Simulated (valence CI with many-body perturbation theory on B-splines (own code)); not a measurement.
**Db XCII: electric-dipole lines**

Method: configuration interaction combined with many-body perturbation theory (CI+MBPT): four valence electrons over a frozen Dirac-Fock core [Ne], a basis of 11 s, 11 p, 9 d, 7 f, 5 g, 2 h, 1 i functions for each j, with the one-electron correlation potential Σ1 (screened to all orders), the two-electron term Σ2, the three-electron term Σ3, Breit, model QED; selected single and double excitations, second order for the rest (own B-spline code, finite nucleus).

No measured spectrum was set against this ion. As an estimate, large intervals hold to a few tenths of a per cent, small ones and those within an open d or f shell to about a per cent.

Lines 101 to 150 of 275 in falling wavelength, among levels below 400.15 Ry, chosen from the strongest by gf and those to the six lowest levels. Wavelengths and rates use the calculated energies. Electric multipoles are in the length gauge, E1 and E2 with the static RPA response of the core. Weak lines are less certain than strong ones. Lines between different terms over intervals too small for the method are left out, as are lines whose strength nearly cancels. The highest levels of a list are the least certain.

Levels are named by their leading jj configuration (3d3/2^4 stands for four electrons in 3d with j = 3/2), which in mixed levels can hold well under half, so a name can repeat and another be missing. Letters in brackets count levels of one name in rising energy.

| λ vac (nm) | Upper | Lower | A (s⁻¹) | S (a.u.) with core polarisation | S without |
| --- | --- | --- | --- | --- | --- |
| 1.571 | (3s 3p1/2 3p3/2 3d5/2) J=2 [c] | (3s 3p1/2 3p3/2^2) J=2 [b] | 6.96e+11 | 6.66e-03 | 6.72e-03 |
| 1.571 | (3s 3p1/2 3p3/2 3d5/2) J=1 [b] | (3s 3p1/2 3p3/2^2) J=0 | 1.26e+12 | 7.20e-03 | 7.26e-03 |
| 1.566 | (3s 3p1/2 3p3/2 3d5/2) J=3 [d] | (3s 3p1/2 3p3/2^2) J=2 [b] | 2.19e+12 | 2.90e-02 | 2.92e-02 |
| 1.565 | (3s^2 3p3/2 3d5/2) J=3 | (3s^2 3p3/2^2) J=2 | 3.74e+12 | 4.96e-02 | 5.00e-02 |
| 1.558 | (3s 3p1/2 3p3/2 3d5/2) J=4 [c] | (3s 3p1/2 3p3/2^2) J=3 | 1.89e+12 | 3.17e-02 | 3.19e-02 |
| 1.556 | (3s^2 3d3/2 3d5/2) J=4 | (3s^2 3p3/2 3d3/2) J=3 | 2.05e+12 | 3.43e-02 | 3.46e-02 |
| 1.544 | (3s 3p1/2 3p3/2 3d5/2) J=3 [b] | (3s 3p1/2 3p3/2^2) J=2 [a] | 2.70e+11 | 3.43e-03 | 3.46e-03 |
| 1.537 | (3s 3p1/2^2 3d5/2) J=2 | (3s 3p1/2^2 3p3/2) J=2 | 2.77e+11 | 2.48e-03 | 2.50e-03 |
| 1.534 | (3s 3p1/2 3p3/2 3d5/2) J=1 [a] | (3s 3p1/2 3p3/2^2) J=2 [a] | 2.68e+11 | 1.43e-03 | 1.44e-03 |
| 1.530 | (3s^2 3p3/2 3d5/2) J=1 | (3s^2 3p3/2^2) J=2 | 2.69e+11 | 1.43e-03 | 1.44e-03 |
| 1.511 | (3s 3p1/2 3p3/2 3d5/2) J=3 [d] | (3s 3p1/2 3p3/2^2) J=3 | 1.59e+11 | 1.90e-03 | 1.92e-03 |
| 1.505 | (3s 3p1/2 3p3/2 3d5/2) J=3 [c] | (3s 3p1/2 3p3/2^2) J=2 [a] | 3.26e+11 | 3.84e-03 | 3.87e-03 |
| 0.7060 | (3s^2 3p3/2^2) J=2 | (3s^2 3p1/2 3d3/2) J=2 | 8.86e+09 | 7.70e-06 | 7.78e-06 |
| 0.7041 | (3s^2 3p3/2^2) J=2 | (3s 3p1/2^2 3p3/2) J=1 | 7.48e+10 | 6.45e-05 | 6.51e-05 |
| 0.6917 | (3s^2 3p3/2^2) J=0 | (3s 3p1/2^2 3p3/2) J=1 | 6.79e+10 | 1.11e-05 | 1.12e-05 |
| 0.6915 | (3s^2 3p3/2^2) J=2 | (3s 3p1/2^2 3p3/2) J=2 | 2.48e+10 | 2.03e-05 | 2.05e-05 |
| 0.5291 | (3s 3p1/2 3p3/2 3d3/2) J=2 [a] | (3s^2 3p1/2 3d3/2) J=2 | 1.31e+12 | 4.79e-04 | 4.84e-04 |
| 0.5283 | (3s 3p1/2 3p3/2^2) J=2 [a] | (3s^2 3p1/2 3p3/2) J=2 | 2.07e+11 | 7.55e-05 | 7.65e-05 |
| 0.5281 | (3s 3p1/2 3p3/2 3d3/2) J=2 [a] | (3s 3p1/2^2 3p3/2) J=1 | 9.88e+11 | 3.59e-04 | 3.62e-04 |
| 0.5275 | (3s 3p1/2 3p3/2 3d5/2) J=2 [a] | (3s^2 3p1/2 3d5/2) J=2 | 7.44e+12 | 2.69e-03 | 2.72e-03 |
| 0.5268 | (3s 3p1/2 3p3/2 3d3/2) J=1 [a] | (3s^2 3p1/2 3d3/2) J=2 | 7.35e+11 | 1.59e-04 | 1.61e-04 |
| 0.5265 | (3s 3p1/2 3p3/2 3d3/2) J=0 | (3s 3p1/2^2 3p3/2) J=1 | 4.40e+11 | 3.17e-05 | 3.19e-05 |
| 0.5258 | (3s 3p1/2 3p3/2 3d3/2) J=1 [a] | (3s 3p1/2^2 3p3/2) J=1 | 1.09e+09 | 2.35e-07 | 2.37e-07 |
| 0.5255 | (3s 3p1/2 3p3/2^2) J=2 [a] | (3s^2 3p1/2 3p3/2) J=1 | 1.36e+13 | 4.88e-03 | 4.93e-03 |
| 0.5250 | (3s 3p1/2 3p3/2 3d3/2) J=2 [d] | (3s^2 3p1/2 3d3/2) J=1 | 7.79e+12 | 2.78e-03 | 2.81e-03 |
| 0.5248 | (3s 3p1/2 3p3/2 3d3/2) J=3 [a] | (3s^2 3p1/2 3d3/2) J=2 | 8.62e+11 | 4.31e-04 | 4.35e-04 |
| 0.5229 | (3s 3p1/2 3d3/2^2) J=2 [a] | (3s 3p1/2^2 3d3/2) J=2 | 2.19e+12 | 7.72e-04 | 7.80e-04 |
| 0.5218 | (3s 3p1/2 3p3/2 3d5/2) J=3 [b] | (3s^2 3p1/2 3d5/2) J=3 | 6.96e+12 | 3.41e-03 | 3.45e-03 |
| 0.5213 | (3s 3p1/2 3p3/2^2) J=3 | (3s^2 3p1/2 3p3/2) J=2 | 9.39e+12 | 4.60e-03 | 4.64e-03 |
| 0.5210 | (3s 3p1/2 3p3/2 3d3/2) J=2 [a] | (3s 3p1/2^2 3p3/2) J=2 | 5.60e+10 | 1.96e-05 | 1.96e-05 |
| 0.5201 | (3s 3p1/2 3p3/2 3d5/2) J=4 [b] | (3s^2 3p1/2 3d5/2) J=3 | 4.74e+12 | 2.96e-03 | 2.99e-03 |
| 0.5188 | (3s 3p1/2 3p3/2 3d5/2) J=2 [b] | (3s^2 3p1/2 3d5/2) J=3 | 9.17e+12 | 3.16e-03 | 3.19e-03 |
| 0.5187 | (3s 3p1/2 3p3/2 3d3/2) J=1 [a] | (3s 3p1/2^2 3p3/2) J=2 | 1.15e+12 | 2.38e-04 | 2.41e-04 |
| 0.5181 | (3s 3p1/2 3p3/2 3d3/2) J=2 [e] | (3s^2 3p1/2 3d3/2) J=1 | 2.74e+13 | 9.39e-03 | 9.49e-03 |
| 0.5180 | (3s 3p1/2 3p3/2 3d3/2) J=2 [b] | (3s^2 3p1/2 3d3/2) J=2 | 1.10e+12 | 3.78e-04 | 3.82e-04 |
| 0.5172 | (3s 3p1/2 3p3/2 3d5/2) J=3 [c] | (3s^2 3p1/2 3d5/2) J=3 | 3.09e+12 | 1.48e-03 | 1.50e-03 |
| 0.5171 | (3s 3p1/2 3p3/2 3d3/2) J=2 [b] | (3s 3p1/2^2 3p3/2) J=1 | 1.61e+13 | 5.50e-03 | 5.56e-03 |
| 0.5167 | (3s 3p1/2 3p3/2 3d3/2) J=3 [a] | (3s 3p1/2^2 3p3/2) J=2 | 1.32e+12 | 6.27e-04 | 6.34e-04 |
| 0.5165 | (3s 3p1/2 3p3/2 3d5/2) J=4 [c] | (3s^2 3p1/2 3d5/2) J=3 | 2.05e+13 | 1.25e-02 | 1.27e-02 |
| 0.5164 | (3s 3p1/2 3p3/2 3d3/2) J=1 [d] | (3s^2 3p1/2 3d3/2) J=1 | 9.80e+12 | 2.00e-03 | 2.02e-03 |
| 0.5163 | (3s 3p1/2 3p3/2^2) J=0 | (3s^2 3p1/2 3p3/2) J=1 | 1.29e+13 | 8.77e-04 | 8.85e-04 |
| 0.5162 | (3s 3p1/2 3p3/2 3d5/2) J=3 [c] | (3s^2 3p1/2 3d5/2) J=2 | 3.40e+13 | 1.62e-02 | 1.63e-02 |
| 0.5152 | (3s^2 3d3/2^2) J=0 [a] | (3s^2 3p1/2 3d3/2) J=1 | 2.22e+13 | 1.50e-03 | 1.52e-03 |
| 0.5150 | (3s 3p1/2 3p3/2^2) J=2 [b] | (3s^2 3p1/2 3p3/2) J=2 | 2.32e+13 | 7.82e-03 | 7.90e-03 |
| 0.5148 | (3s 3p1/2 3p3/2 3d3/2) J=2 [c] | (3s^2 3p1/2 3d3/2) J=2 | 1.85e+13 | 6.23e-03 | 6.29e-03 |
| 0.5146 | (3s 3p1/2 3p3/2 3d5/2) J=1 [b] | (3s^2 3p1/2 3d5/2) J=2 | 1.56e+13 | 3.16e-03 | 3.19e-03 |
| 0.5141 | (3s 3p1/2^2 3p3/2) J=1 | (3s^2 3p1/2^2) J=0 | 9.94e+12 | 2.00e-03 | 2.02e-03 |
| 0.5138 | (3s 3p1/2 3p3/2 3d3/2) J=2 [c] | (3s 3p1/2^2 3p3/2) J=1 | 4.66e+12 | 1.56e-03 | 1.58e-03 |
| 0.5138 | (3s 3p1/2 3p3/2^2) J=1 [a] | (3s^2 3p1/2 3p3/2) J=2 | 9.16e+10 | 1.84e-05 | 1.87e-05 |
| 0.5128 | (3p1/2^2 3p3/2 3d3/2) J=1 | (3s 3p1/2^2 3d3/2) J=2 | 8.24e+12 | 1.64e-03 | 1.66e-03 |

The run behind this took 3.6 min of wall time on one thread of Arm Neoverse V1. The host was shared with other jobs, which can slow a run.
